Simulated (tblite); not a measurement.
C3H10N2OSi.
SMILES with atom numbers: `[CH3:1][N:2]1[CH2:3][CH2:4][NH:5][Si@H:6]1[OH:7]` (hydrogens: H8, H9, H10 on C1; H11, H12 on C3; H13, H14 on C4; H15 on N5; H16 on Si6; H17 on O7)

Computed with GFN2-xTB (tblite), gas phase: Langevin dynamics at 300 K from the optimised GFN2-xTB geometry, time step 0.5 fs, friction 0.01 fs⁻¹, 2000 steps. The instantaneous temperature is 2·E(kin)/(3Nk) with all 3N coordinates.

| t (fs) | T (K) | E(pot) above start (eV) | C1–N2 (Å) | N2–C3 (Å) | C3–C4 (Å) | C4–N5 (Å) | N5–Si6 (Å) | C1–H8 (Å) |
| --- | --- | --- | --- | --- | --- | --- | --- | --- |
| 0 | 259 | 0.000 | 1.432 | 1.442 | 1.538 | 1.446 | 1.721 | 1.098 |
| 25 | 224 | 0.373 | 1.434 | 1.433 | 1.560 | 1.478 | 1.749 | 1.099 |
| 50 | 248 | 0.532 | 1.414 | 1.418 | 1.515 | 1.430 | 1.751 | 1.120 |
| 75 | 296 | 0.533 | 1.425 | 1.423 | 1.506 | 1.413 | 1.686 | 1.093 |
| 100 | 263 | 0.445 | 1.394 | 1.432 | 1.561 | 1.458 | 1.788 | 1.088 |
| 125 | 234 | 0.557 | 1.416 | 1.469 | 1.553 | 1.439 | 1.758 | 1.146 |
| 150 | 272 | 0.497 | 1.389 | 1.436 | 1.489 | 1.409 | 1.718 | 1.148 |
| 175 | 318 | 0.408 | 1.455 | 1.503 | 1.550 | 1.442 | 1.809 | 1.096 |
| 200 | 261 | 0.606 | 1.400 | 1.453 | 1.557 | 1.458 | 1.686 | 1.062 |
| 225 | 276 | 0.597 | 1.441 | 1.471 | 1.511 | 1.469 | 1.741 | 1.073 |
| 250 | 201 | 0.649 | 1.448 | 1.494 | 1.460 | 1.449 | 1.727 | 1.074 |
| 275 | 328 | 0.441 | 1.455 | 1.498 | 1.529 | 1.446 | 1.740 | 1.093 |
| 300 | 331 | 0.373 | 1.446 | 1.425 | 1.566 | 1.424 | 1.676 | 1.126 |
| 325 | 219 | 0.586 | 1.452 | 1.418 | 1.571 | 1.471 | 1.756 | 1.126 |
| 350 | 248 | 0.594 | 1.472 | 1.406 | 1.547 | 1.458 | 1.692 | 1.118 |
| 375 | 228 | 0.530 | 1.465 | 1.437 | 1.544 | 1.439 | 1.702 | 1.096 |
| 400 | 285 | 0.359 | 1.425 | 1.417 | 1.568 | 1.451 | 1.726 | 1.096 |
| 425 | 274 | 0.475 | 1.406 | 1.451 | 1.593 | 1.423 | 1.701 | 1.087 |
| 450 | 294 | 0.488 | 1.415 | 1.515 | 1.535 | 1.463 | 1.719 | 1.064 |
| 475 | 246 | 0.640 | 1.435 | 1.508 | 1.505 | 1.459 | 1.713 | 1.068 |
| 500 | 314 | 0.505 | 1.464 | 1.438 | 1.521 | 1.490 | 1.722 | 1.106 |
| 525 | 315 | 0.569 | 1.510 | 1.406 | 1.575 | 1.461 | 1.712 | 1.098 |
| 550 | 321 | 0.726 | 1.481 | 1.370 | 1.591 | 1.428 | 1.747 | 1.106 |
| 575 | 388 | 0.707 | 1.399 | 1.384 | 1.562 | 1.396 | 1.735 | 1.069 |
| 600 | 296 | 0.766 | 1.442 | 1.454 | 1.564 | 1.448 | 1.706 | 1.094 |
| 625 | 365 | 0.721 | 1.381 | 1.430 | 1.526 | 1.539 | 1.730 | 1.111 |
| 650 | 245 | 0.743 | 1.444 | 1.508 | 1.503 | 1.553 | 1.706 | 1.109 |
| 675 | 318 | 0.633 | 1.410 | 1.492 | 1.500 | 1.506 | 1.672 | 1.089 |
| 700 | 274 | 0.517 | 1.428 | 1.466 | 1.513 | 1.465 | 1.691 | 1.070 |
| 725 | 229 | 0.494 | 1.410 | 1.442 | 1.584 | 1.424 | 1.768 | 1.092 |
| 750 | 248 | 0.572 | 1.472 | 1.446 | 1.607 | 1.407 | 1.740 | 1.102 |
| 775 | 307 | 0.444 | 1.412 | 1.372 | 1.557 | 1.418 | 1.727 | 1.105 |
| 800 | 244 | 0.490 | 1.462 | 1.453 | 1.567 | 1.451 | 1.732 | 1.127 |
| 825 | 385 | 0.353 | 1.380 | 1.460 | 1.514 | 1.432 | 1.689 | 1.144 |
| 850 | 281 | 0.466 | 1.423 | 1.519 | 1.553 | 1.479 | 1.740 | 1.107 |
| 875 | 217 | 0.627 | 1.407 | 1.500 | 1.515 | 1.441 | 1.708 | 1.090 |
| 900 | 296 | 0.703 | 1.425 | 1.485 | 1.498 | 1.468 | 1.747 | 1.091 |
| 925 | 307 | 0.644 | 1.409 | 1.501 | 1.565 | 1.442 | 1.699 | 1.095 |
| 950 | 226 | 0.423 | 1.430 | 1.468 | 1.552 | 1.467 | 1.682 | 1.096 |
| 975 | 290 | 0.483 | 1.415 | 1.442 | 1.495 | 1.467 | 1.742 | 1.121 |
| 1000 | 313 | 0.601 | 1.405 | 1.481 | 1.504 | 1.430 | 1.695 | 1.144 |

**Question.** From 500 fs on, how do temperature and potential energy compare with equipartition?

**Answer.** The mean temperature of these 21 frames is 294 K against the target 300 K, and the mean potential energy 0.58 eV against 45 × kT/2 = 0.58 eV for 45 classical harmonic modes. For 17 atoms in a canonical ensemble the temperature itself scatters by T·√(2/(3N)) = 59 K; here its standard deviation is 48 K. The whole run lasts only 10 friction times of 100 fs, so these averages carry a wide statistical error.

**Question.** What are the kinetic and total energies of the listed frame with the highest potential energy?

**Answer.** The one at 600 fs, 0.766 eV above the start. Its kinetic energy is 3NkT/2 = 0.651 eV at 296 K, so the sum is 1.42 eV; over the listed frames the sum runs from 0.57 to 1.56 eV, since the thermostat adds and removes energy.

**Question.** How much do the listed bonds fluctuate from 500 fs on?

**Answer.** 
| bond | at the start (Å) | mean (Å) | standard deviation (Å) |
| --- | --- | --- | --- |
| C1–N2 | 1.432 | 1.429 | 0.032 |
| N2–C3 | 1.442 | 1.453 | 0.042 |
| C3–C4 | 1.538 | 1.541 | 0.034 |
| C4–N5 | 1.446 | 1.458 | 0.039 |
| N5–Si6 | 1.721 | 1.719 | 0.025 |
| C1–H8 | 1.098 | 1.103 | 0.019 |

The motion is classical and holds no zero-point motion.

The cost below is that of the whole dynamics run. Time: 20 s; peak memory 0.18 GiB. Hardware: an Arm Neoverse N1 with one thread, no GPU (shared host).
